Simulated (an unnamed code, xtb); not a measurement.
Final energies of BClH (drawn as [BH]Cl), multiplicity 2 in kcal/mol relative to the start "bond B1-H3 stretched by 1.4 A", each level at its own relaxed geometry (xtb for GFN2-xTB, else the unnamed code in def2-TZVP; correlated levels with the program's default frozen cores; the unnamed code runs unrestricted). A star marks a level that ends at another structure (bonds, symmetry or shape) than CCSD(T). A few starts can't show that the lowest structure is among them.

GFN2-xTB has no spin polarisation.

The structure taken as zero, at frozen-core CCSD(T)/def2-TZVP:

```xyz
3

B     -0.2640     0.4072     0.0248
Cl     1.4048    -0.0071     0.0084
H     -1.1408    -0.4001    -0.0333
```
Charge 0, spin multiplicity 2.

| start | ends at CCSD(T) as | GFN2-xTB | HF | MP2 | CCSD(T) |
|---|---|---|---|---|---|
| bond B1-H3 stretched by 1.4 A | same bonds (Cs) | 0.0 | 0.0 | 0.0 | 0.0 |
| positions of B1 and Cl2 exchanged | complex of ClH + B (closest contact B···H 2.4 Å) (C∞v) | 75.2* | 74.0* | 84.3 | 77.9 |

* positions of B1 and Cl2 exchanged, GFN2-xTB: complex of BCl + H (closest contact Cl···H 2.4 Å) (Cs).
* positions of B1 and Cl2 exchanged, HF: complex of ClH + B (closest contact B···H 2.8 Å) (C∞v); against CCSD(T): the same linear arrangement, with a longer contact.

positions of B1 and Cl2 exchanged at CCSD(T): Which piece holds the spin is not read from the run.
positions of B1 and Cl2 exchanged at CCSD(T): Distances between the pieces and their soft modes are only loosely converged.
